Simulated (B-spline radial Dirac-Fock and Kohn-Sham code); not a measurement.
## Characteristic X-ray lines: Ac

System: the free actinium atom in the configuration [Rn] 6d2 7s1 (not the ground configuration).

Input of the calculation (task.json; shells as n, l, electrons):

```json
{"items": [{
  "Z": 89,
  "q": 0,
  "cfg": [[1, 0, 2], [2, 0, 2], [2, 1, 6], [3, 0, 2], [3, 1, 6], [3, 2, 10], [4, 0, 2], [4, 1, 6], [4, 2, 10], [4, 3, 14], [5, 0, 2], [5, 1, 6], [5, 2, 10], [6, 0, 2], [6, 1, 6], [6, 2, 2], [7, 0, 1]],
  "A": 227,
  "rrms": 5.6697,
  "do": ["binding"]
}]}
```

Command: `python xray_run.py task.json out`

Calculated with a radial atomic solver, using multi-electron Dirac-Fock with separately optimised hole states, Breit and Lamb-shift corrections added in first order. A line energy is the difference of two single-hole energies; the list is a selection of electric-dipole transitions between resolved j subshells. Correlation energy is missing from these numbers.

| line | energy (keV) | wavelength (Å) |
| --- | --- | --- |
| Kβ2' (K-N3) | 105.822 | 0.11716 |
| Kβ2'' (K-N2) | 105.631 | 0.11738 |
| Kβ1 (K-M3) | 102.829 | 0.12057 |
| Kβ3 (K-M2) | 102.089 | 0.12145 |
| Kα1 (K-L3) | 90.882 | 0.13642 |
| Kα2 (K-L2) | 87.670 | 0.14142 |
| Lγ4 (L1-O3) | 19.676 | 0.63012 |
| Lγ6 (L2-O4) | 18.998 | 0.65263 |
| Lγ3 (L1-N3) | 18.922 | 0.65523 |
| Lγ2 (L1-N2) | 18.731 | 0.66192 |
| Lγ1 (L2-N4) | 18.401 | 0.67378 |
| Lγ5 (L2-N1) | 17.806 | 0.69631 |
| Lβ3 (L1-M3) | 15.930 | 0.77832 |
| Lβ5 (L3-O5) | 15.792 | 0.78511 |
| Lβ1 (L2-M4) | 15.710 | 0.78919 |
| Lβ7 (L3-O1) | 15.592 | 0.79520 |
| Lβ2 (L3-N5) | 15.225 | 0.81436 |
| Lβ4 (L1-M2) | 15.190 | 0.81625 |
| Lβ15 (L3-N4) | 15.189 | 0.81625 |
| Lβ6 (L3-N1) | 14.594 | 0.84955 |
| Lη (L2-M1) | 14.073 | 0.88103 |
| Lα1 (L3-M5) | 12.649 | 0.98018 |
| Lα2 (L3-M4) | 12.499 | 0.99198 |
| Lℓ (L3-M1) | 10.861 | 1.1416 |
| Mγ (M3-N5) | 3.2771 | 3.7833 |
| Mβ (M4-N6) | 3.0550 | 4.0584 |
| Mα1 (M5-N7) | 2.9131 | 4.2561 |
| Mα2 (M5-N6) | 2.9045 | 4.2687 |
| Mζ1 (M5-N3) | 2.2912 | 5.4114 |
| Mζ2 (M4-N2) | 2.2504 | 5.5093 |
